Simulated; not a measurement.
C24H66O20Sn12²⁺ (started as a model of: [(RSn)12O14(OH)6]2+, R = Et). Total charge 2; singlet. Geometry r2SCAN-D4/def2-SVP.

Cartesian coordinates in Å:
```
Sn -1.114 -0.045 -3.291
Sn 1.419 -2.103 -2.370
Sn 1.951 1.237 -2.600
Sn 1.040 -2.957 0.832
Sn 1.934 2.565 0.457
Sn -3.138 0.459 -0.690
Sn -1.040 2.957 -0.831
Sn -1.933 -2.565 -0.456
Sn 3.139 -0.459 0.690
Sn 1.114 0.045 3.292
Sn -1.419 2.103 2.371
Sn -1.951 -1.237 2.601
O 0.551 -0.220 -2.017
O -1.874 1.494 -2.030
O -2.294 -1.102 -1.861
O 0.015 -2.971 -1.021
O 2.400 -1.985 -0.482
O 0.917 2.665 -1.402
O 2.883 1.062 -0.689
O -0.917 -2.665 1.402
O 1.874 -1.494 2.030
O -0.014 2.971 1.021
O 2.295 1.102 1.862
O -2.400 1.985 0.482
O -2.883 -1.062 0.689
O -0.551 0.220 2.017
O -0.110 -1.863 -3.877
O 0.376 1.302 -4.068
O 2.778 -0.655 -3.208
O 0.110 1.863 3.878
O -0.374 -1.304 4.067
O -2.778 0.655 3.210
C -2.512 0.063 -4.925
C -1.885 -0.154 -6.295
C 2.322 -3.883 -3.177
C 2.681 -3.777 -4.654
C 3.349 2.520 -3.615
C 2.868 3.960 -3.748
C 1.856 -4.862 1.381
C 3.351 -4.763 1.664
C 3.102 4.347 0.695
C 2.278 5.596 0.402
C -5.223 0.617 -1.166
C -5.859 -0.760 -1.321
C -1.856 4.862 -1.380
C -3.351 4.763 -1.662
C -3.102 -4.347 -0.695
C -2.277 -5.596 -0.405
C 5.223 -0.617 1.166
C 5.859 0.760 1.322
C 2.512 -0.062 4.925
C 1.886 0.151 6.296
C -2.323 3.882 3.178
C -2.676 3.779 4.655
C -3.349 -2.519 3.616
C -2.874 -3.962 3.740
H -0.496 -2.575 -4.406
H 0.330 1.844 -4.866
H 3.667 -0.816 -3.553
H 0.496 2.575 4.406
H -0.334 -1.837 4.872
H -3.668 0.816 3.551
H -3.282 -0.692 -4.695
H -2.986 1.054 -4.835
H -2.651 -0.102 -7.087
H -1.125 0.607 -6.531
H -1.395 -1.136 -6.379
H 3.204 -4.079 -2.546
H 1.593 -4.687 -2.983
H 3.110 -4.724 -5.019
H 1.803 -3.552 -5.279
H 3.424 -2.988 -4.846
H 4.288 2.447 -3.042
H 3.524 2.050 -4.598
H 3.610 4.570 -4.288
H 1.920 4.031 -4.307
H 2.700 4.430 -2.766
H 1.280 -5.204 2.256
H 1.626 -5.543 0.546
H 3.754 -5.750 1.939
H 3.912 -4.411 0.784
H 3.564 -4.075 2.498
H 3.493 4.330 1.725
H 3.962 4.238 0.015
H 2.897 6.499 0.523
H 1.891 5.600 -0.629
H 1.418 5.689 1.083
H -5.683 1.207 -0.357
H -5.280 1.217 -2.088
H -6.928 -0.661 -1.568
H -5.386 -1.341 -2.129
H -5.787 -1.350 -0.394
H -1.626 5.543 -0.546
H -1.281 5.204 -2.256
H -3.754 5.750 -1.938
H -3.564 4.075 -2.496
H -3.911 4.411 -0.782
H -3.960 -4.239 -0.013
H -3.495 -4.329 -1.724
H -2.897 -6.499 -0.526
H -1.419 -5.688 -1.088
H -1.888 -5.601 0.626
H 5.281 -1.217 2.088
H 5.683 -1.207 0.357
H 6.928 0.661 1.569
H 5.787 1.351 0.395
H 5.386 1.340 2.130
H 2.989 -1.052 4.834
H 3.280 0.695 4.697
H 2.652 0.102 7.087
H 1.391 1.132 6.380
H 1.129 -0.613 6.532
H -1.596 4.688 2.979
H -3.207 4.076 2.548
H -3.108 4.725 5.020
H -3.416 2.987 4.851
H -1.795 3.558 5.278
H -3.518 -2.053 4.602
H -4.291 -2.439 3.049
H -3.616 -4.570 4.282
H -2.715 -4.428 2.755
H -1.923 -4.039 4.292
```

In the def2 sets Sn takes a core potential; there is no spin–orbit coupling. Single mean-field runs in def2-SVP, def2-mTZVP are fitted with def2-universal-jkfit.

**Question.** Estimate the orbital energies around the gap (eV) with PBE-D4/def2-SVP, r2SCAN-D4/def2-SVP, r2SCAN-D4/def2-mTZVP, r2SCANh-D4/def2-SVP, PBE0-D4/def2-SVP.

**Answer.** 
| orbital | PBE-D4/def2-SVP | r2SCAN-D4/def2-SVP | r2SCAN-D4/def2-mTZVP | r2SCANh-D4/def2-SVP | PBE0-D4/def2-SVP |
| --- | --- | --- | --- | --- | --- |
| HOMO−9 | -11.02 | -11.41 | -11.39 | -11.88 | -12.40 |
| HOMO−8 | -11.01 | -11.36 | -11.34 | -11.85 | -12.38 |
| HOMO−7 | -11.00 | -11.34 | -11.32 | -11.84 | -12.37 |
| HOMO−6 | -10.91 | -11.26 | -11.23 | -11.76 | -12.29 |
| HOMO−5 | -10.90 | -11.24 | -11.21 | -11.74 | -12.27 |
| HOMO−4 | -10.85 | -11.16 | -11.16 | -11.64 | -12.18 |
| HOMO−3 | -10.56 | -10.85 | -10.84 | -11.31 | -11.83 |
| HOMO−2 | -10.55 | -10.84 | -10.83 | -11.30 | -11.82 |
| HOMO−1 | -10.40 | -10.69 | -10.69 | -11.15 | -11.65 |
| HOMO | -10.39 | -10.68 | -10.67 | -11.14 | -11.64 |
| LUMO | -7.00 | -6.86 | -6.96 | -6.58 | -6.25 |
| LUMO+1 | -6.23 | -6.04 | -6.11 | -5.73 | -5.37 |
| LUMO+2 | -6.23 | -6.04 | -6.11 | -5.72 | -5.36 |
| LUMO+3 | -6.04 | -5.80 | -5.95 | -5.47 | -5.16 |
| LUMO+4 | -5.55 | -5.29 | -5.41 | -4.94 | -4.60 |
| LUMO+5 | -5.29 | -5.06 | -5.10 | -4.70 | -4.31 |

Wall times with 122 atoms in the input: r2SCAN-D4/def2-SVP single point, 11 s; PBE-D4/def2-SVP single point, 13 s; r2SCANh-D4/def2-SVP single point, 17 s; r2SCAN-D4/def2-mTZVP single point, 18 s; PBE0-D4/def2-SVP single point, 23 s. They ran on one NVIDIA H100 GPU, with 11 threads of AMD EPYC 7R13. Launch command: `dft run in.yaml --threads 11 --pin off --events-out ev --progress --plain --max-ram 174080MiB --backend cuda --devices 0, --max-vram 75GiB`. The times give a sense of scale, and aren't a controlled comparison. The hosts were shared, and the program was a development build.
